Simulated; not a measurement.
Relaxation of H8OSi3 (drawn as O[SiH2][SiH2][SiH3]). Method: PBE0/def2-TZVP, restricted.

Input:
```yaml
crystal:
  periodic: [false, false, false]
  atoms:
    - { symbol: Si, position_ang: [-1.5679, 0.0557, 0.378] }
    - { symbol: Si, position_ang: [0.2845, -1.1042, -0.0735] }
    - { symbol: Si, position_ang: [2.0209, 0.297, -0.1384] }
    - { symbol: O, position_ang: [-1.8087, 1.238, -0.8421] }
    - { symbol: H, position_ang: [-1.4188, 0.7185, 1.6822] }
    - { symbol: H, position_ang: [-2.7203, -0.8569, 0.4152] }
    - { symbol: H, position_ang: [0.1415, -1.7699, -1.3766] }
    - { symbol: H, position_ang: [0.503, -2.1103, 0.9761] }
    - { symbol: H, position_ang: [2.1554, 0.964, 1.1649] }
    - { symbol: H, position_ang: [1.7914, 1.3053, -1.1837] }
    - { symbol: H, position_ang: [3.2476, -0.456, -0.438] }
    - { symbol: H, position_ang: [-2.6285, 1.7188, -0.5642] }
basis:
  gaussian: { orbitals: def2-TZVP }
hamiltonian:
  xc: pbe0
magnetization:
  spin_polarized: false
relax:
  f_tol: 0.004
  max_steps: 150
  escape_saddle: false
```

Output:

```
[...]
mean field -25800.50596802 eV, -948.1511061136 hartree, gradient 8.5e-6 eV, S^2 0.000000; 0 other end points of the search recorded, 0 dependent functions left out
the calculation of the forces begins
reference -25800.50600764 eV, -948.1511075696 hartree; 29, 29 occupied and 161, 161 virtual orbitals, 1307 factors
relax step   5: F+E_penalty+E_count = -25800.50596802 eV  Δ(F+E_penalty+E_count) = -1.342e-2 eV  max|allowed force component| = 1.712e-1 eV/Å  Δτ_max = 0.0511 Å  (30 SCF iters, accepted)
these checks for a lower state are left out or cut short: starts, cluster_reference, orbital_swaps, neighbouring_geometries, increment
integrals: 0.12 GiB planned
1307 factors; their error is unknown
mean field: 0.99 GiB planned
mean field -25800.50768371 eV, -948.1511691641 hartree, gradient 8.4e-6 eV, S^2 0.000000; 0 other end points of the search recorded, 0 dependent functions left out
the calculation of the forces begins
reference -25800.50772331 eV, -948.1511706194 hartree; 29, 29 occupied and 161, 161 virtual orbitals, 1307 factors
relax step   6: F+E_penalty+E_count = -25800.50768371 eV  Δ(F+E_penalty+E_count) = -1.716e-3 eV  max|allowed force component| = 6.075e-2 eV/Å  Δτ_max = 0.0188 Å  (29 SCF iters, accepted)
these checks for a lower state are left out or cut short: starts, cluster_reference, orbital_swaps, neighbouring_geometries, increment
integrals: 0.12 GiB planned
1307 factors; their error is unknown
mean field: 0.99 GiB planned
mean field -25800.50825024 eV, -948.1511899836 hartree, gradient 8.5e-6 eV, S^2 0.000000; 0 other end points of the search recorded, 0 dependent functions left out
the calculation of the forces begins
reference -25800.50828985 eV, -948.1511914393 hartree; 29, 29 occupied and 161, 161 virtual orbitals, 1307 factors
relax step   7: F+E_penalty+E_count = -25800.50825024 eV  Δ(F+E_penalty+E_count) = -5.665e-4 eV  max|allowed force component| = 1.109e-2 eV/Å  Δτ_max = 0.0203 Å  (29 SCF iters, accepted)
these checks for a lower state are left out or cut short: starts, cluster_reference, orbital_swaps, neighbouring_geometries, increment
integrals: 0.12 GiB planned
1307 factors; their error is unknown
mean field: 0.99 GiB planned
mean field evaluation 64: about -25800.5084 eV, gradient 2.5e-3 eV
mean field -25800.50841405 eV, -948.1511960038 hartree, gradient 8.5e-6 eV, S^2 0.000000; 0 other end points of the search recorded, 0 dependent functions left out
the calculation of the forces begins
reference -25800.50845366 eV, -948.1511974591 hartree; 29, 29 occupied and 161, 161 virtual orbitals, 1307 factors
relax step   8: F+E_penalty+E_count = -25800.50841405 eV  Δ(F+E_penalty+E_count) = -1.638e-4 eV  max|allowed force component| = 3.699e-3 eV/Å  Δτ_max = 0.0193 Å  (29 SCF iters, accepted)
these checks for a lower state are left out or cut short: starts, cluster_reference, orbital_swaps, neighbouring_geometries, increment
integrals: 0.12 GiB planned
1307 factors; their error is unknown
mean field: 0.99 GiB planned
mean field -25800.50859165 eV, -948.1512025303 hartree, gradient 8.7e-6 eV, S^2 0.000000; 0 other end points of the search recorded, 0 dependent functions left out
the calculation of the forces begins
reference -25800.50863125 eV, -948.1512039857 hartree; 29, 29 occupied and 161, 161 virtual orbitals, 1307 factors
relax step   9: F+E_penalty+E_count = -25800.50859165 eV  Δ(F+E_penalty+E_count) = -1.776e-4 eV  max|allowed force component| = 3.270e-2 eV/Å  Δτ_max = 0.0712 Å  (29 SCF iters, accepted)
these checks for a lower state are left out or cut short: starts, cluster_reference, orbital_swaps, neighbouring_geometries, increment
integrals: 0.12 GiB planned
1307 factors; their error is unknown
mean field: 0.99 GiB planned
mean field -25800.50860242 eV, -948.1512029261 hartree, gradient 8.6e-6 eV, S^2 0.000000; 0 other end points of the search recorded, 0 dependent functions left out
the calculation of the forces begins
reference -25800.50864202 eV, -948.1512043815 hartree; 29, 29 occupied and 161, 161 virtual orbitals, 1307 factors
relax step  10: F+E_penalty+E_count = -25800.50860242 eV  Δ(F+E_penalty+E_count) = -1.077e-5 eV  max|allowed force component| = 1.920e-2 eV/Å  Δτ_max = 0.0069 Å  (30 SCF iters, accepted)
these checks for a lower state are left out or cut short: starts, cluster_reference, orbital_swaps, neighbouring_geometries, increment
integrals: 0.12 GiB planned
1307 factors; their error is unknown
mean field: 0.99 GiB planned
mean field -25800.50872997 eV, -948.1512076134 hartree, gradient 8.6e-6 eV, S^2 0.000000; 0 other end points of the search recorded, 0 dependent functions left out
the calculation of the forces begins
reference -25800.50876956 eV, -948.1512090683 hartree; 29, 29 occupied and 161, 161 virtual orbitals, 1307 factors
relax step  11: F+E_penalty+E_count = -25800.50872997 eV  Δ(F+E_penalty+E_count) = -1.275e-4 eV  max|allowed force component| = 8.002e-3 eV/Å  Δτ_max = 0.0107 Å  (30 SCF iters, accepted)
these checks for a lower state are left out or cut short: starts, cluster_reference, orbital_swaps, neighbouring_geometries, increment
integrals: 0.12 GiB planned
1307 factors; their error is unknown
mean field: 0.99 GiB planned
mean field -25800.50874551 eV, -948.1512081847 hartree, gradient 1.4e-5 eV, S^2 0.000000; 0 other end points of the search recorded, 0 dependent functions left out
the calculation of the forces begins
reference -25800.50878510 eV, -948.1512096396 hartree; 29, 29 occupied and 161, 161 virtual orbitals, 1307 factors
relax step  12: F+E_penalty+E_count = -25800.50874551 eV  Δ(F+E_penalty+E_count) = -1.555e-5 eV  max|allowed force component| = 2.689e-3 eV/Å  Δτ_max = 0.0036 Å  (22 SCF iters, accepted)
these checks for a lower state are left out or cut short: starts, cluster_reference, orbital_swaps, neighbouring_geometries, increment
integrals: 0.12 GiB planned
1307 factors; their error is unknown
mean field: 0.99 GiB planned
mean field evaluation 96: about -25800.5087 eV, gradient 2.0e-1 eV
mean field -25800.50875240 eV, -948.1512084378 hartree, gradient 8.6e-6 eV, S^2 0.000000; 0 other end points of the search recorded, 0 dependent functions left out
the calculation of the forces begins
reference -25800.50879199 eV, -948.1512098927 hartree; 29, 29 occupied and 161, 161 virtual orbitals, 1307 factors
relax step  13: F+E_penalty+E_count = -25800.50875240 eV  Δ(F+E_penalty+E_count) = -6.887e-6 eV  max|allowed force component| = 3.568e-3 eV/Å  Δτ_max = 0.0076 Å  (30 SCF iters, accepted)
these checks for a lower state are left out or cut short: starts, cluster_reference, orbital_swaps, neighbouring_geometries, increment
integrals: 0.12 GiB planned
1307 factors; their error is unknown
mean field: 0.99 GiB planned
mean field -25800.50875517 eV, -948.1512085397 hartree, gradient 1.9e-5 eV, S^2 0.000000; 0 other end points of the search recorded, 0 dependent functions left out
the calculation of the forces begins
reference -25800.50879476 eV, -948.1512099946 hartree; 29, 29 occupied and 161, 161 virtual orbitals, 1307 factors
relax step  14: F+E_penalty+E_count = -25800.50875517 eV  Δ(F+E_penalty+E_count) = -2.771e-6 eV  max|allowed force component| = 2.758e-3 eV/Å  Δτ_max = 0.0057 Å  (23 SCF iters, accepted)
integrals: 0.12 GiB planned
1307 factors; their error is unknown
mean field: 0.99 GiB planned
mean field -25800.50875517 eV, -948.1512085397 hartree, gradient 2.0e-5 eV, S^2 0.000000; 1 other end points of the search recorded, 0 dependent functions left out
the calculation of the forces begins
reference -25800.50879476 eV, -948.1512099946 hartree; 29, 29 occupied and 161, 161 virtual orbitals, 1307 factors
Total energy: -25800.50879476 eV, -948.1512099946 hartree
Atom 0 at    -1.691962     0.034229     0.421198 Å, force    -0.002758     0.000806    -0.000302 eV/Å
Atom 1 at     0.281156    -1.120389    -0.076075 Å, force     0.001289     0.000555    -0.000702 eV/Å
Atom 2 at     2.116254     0.328355    -0.193412 Å, force     0.000506    -0.000132     0.000632 eV/Å
Atom 3 at    -1.809925     1.264725    -0.678694 Å, force     0.002620    -0.001488    -0.000432 eV/Å
Atom 4 at    -1.636385     0.562599     1.816232 Å, force     0.000540    -0.000199    -0.001110 eV/Å
Atom 5 at    -2.881657    -0.864287     0.349563 Å, force     0.000230     0.000860     0.000010 eV/Å
Atom 6 at     0.137079    -1.855815    -1.364135 Å, force    -0.000960     0.000339     0.000298 eV/Å
Atom 7 at     0.508936    -2.124684     1.003228 Å, force    -0.000182     0.000312    -0.000120 eV/Å
Atom 8 at     2.242547     1.088211     1.079690 Å, force    -0.000025     0.000113    -0.000453 eV/Å
Atom 9 at     1.941830     1.292436    -1.311153 Å, force    -0.000147    -0.000524     0.000258 eV/Å
Atom 10 at     3.374312    -0.435791    -0.413333 Å, force    -0.000085     0.000336     0.000198 eV/Å
Atom 11 at    -2.582084     1.830412    -0.633208 Å, force    -0.001026    -0.000978     0.001723 eV/Å
Dipole moment:    -0.251187     0.106575     0.066472 e Å
```

Vibrations at the relaxed geometry, end of the output:

```
Atom 4 at    -1.636385     0.562599     1.816232 Å, force     0.000531    -0.000198    -0.001103 eV/Å
Atom 5 at    -2.881657    -0.864287     0.349563 Å, force     0.000233     0.000853     0.000013 eV/Å
Atom 6 at     0.137078    -1.855815    -1.364135 Å, force    -0.000952     0.000346     0.000290 eV/Å
Atom 7 at     0.508936    -2.124684     1.003228 Å, force    -0.000169     0.000314    -0.000113 eV/Å
Atom 8 at     2.242547     1.088211     1.079690 Å, force    -0.000035     0.000119    -0.000453 eV/Å
Atom 9 at     1.941830     1.292436    -1.311153 Å, force    -0.000189    -0.000522     0.000271 eV/Å
Atom 10 at     3.374312    -0.435791    -0.413332 Å, force    -0.000084     0.000338     0.000203 eV/Å
Atom 11 at    -2.582084     1.830412    -0.633208 Å, force    -0.001016    -0.000946     0.001693 eV/Å
Dipole moment:    -0.251186     0.106573     0.066472 e Å
Vibrations: 38.47 81.44 93.78 182.54 199.00 328.59 384.27 421.02 458.32 504.12 569.95 681.49 700.70 731.74 784.35 852.60 872.43 910.16 937.38 939.32 945.62 965.27 2184.75 2184.91 2198.27 2208.56 2215.02 2223.81 2233.17 3915.99 cm⁻¹, zero-point energy 1.980464 eV
```

Outcome: the intended bonds are there; minimum. Another start of this set ends 81.7 kJ/mol lower at this level ([SiH3]O[SiH2][SiH3]; C1). Bonds are judged by distance (1.2 times the sum of covalent radii, 1.32 for bridging hydrogen, 1.5 where pieces are held stiffly; atoms across a flat four-ring of two O, N, S or halogen bridges, and doubly bridged s-block atoms, are not joined).
